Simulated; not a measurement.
Values are calculated unless marked as measured or tabulated.
Effect of the nuclear size on neutral actinium, [Rn] 6d1 7s2. Code: a radial shooting solver on a logarithmic mesh with Libxc functionals. Model: Dirac Kohn-Sham, relativistic LDA (MacDonald-Vosko exchange, VWN5 correlation), spin-unpolarised, spherical densities, finite nucleus; open shells are shared between the two j in proportion to 2j + 1; Fermi nuclear charge, rms radius 5.6697 fm. The rms radius is varied about that value; shifts are against it.

rms radius (fm),total energy shift (eV),density at nucleus (e/bohr^3),1s1/2 shift (meV),2s1/2 shift (meV),6s1/2 shift (meV),6p1/2 shift (meV),7s1/2 shift (meV),6d5/2 shift (meV),7p1/2 (empty) shift (meV)
4.9383,-63.3,5.12e+06,-24600,-4010,-10.1,1.15,-0.788,0.872,0.394
5.2672,-35.4,4.95e+06,-13700,-2240,-5.65,0.644,-0.440,0.487,0.220
5.6697,0,4.763e+06,0.000,0.000,0.000,0.000,0.000,0.000,0.000
5.8455,15.8,4.688e+06,6150,1000,2.53,-0.288,0.197,-0.218,-0.099
6.9567,121,4.278e+06,47100,7670,19.3,-2.20,1.50,-1.67,-0.753

Slopes of the eigenvalues against <r^2> in GHz/fm^2, as finite differences over the two radii next to the reference (eigenvalue slopes, not the field-shift constants of lines): 1s1/2 749000, 2s1/2 122000, 6s1/2 308, 6p1/2 -35.1, 7s1/2 24.0, 6d5/2 -26.5, 7p1/2 (empty) -12.0.

Run times: 5 timed runs behind this took 0.19 s of wall time each, on one thread (processor not recorded).
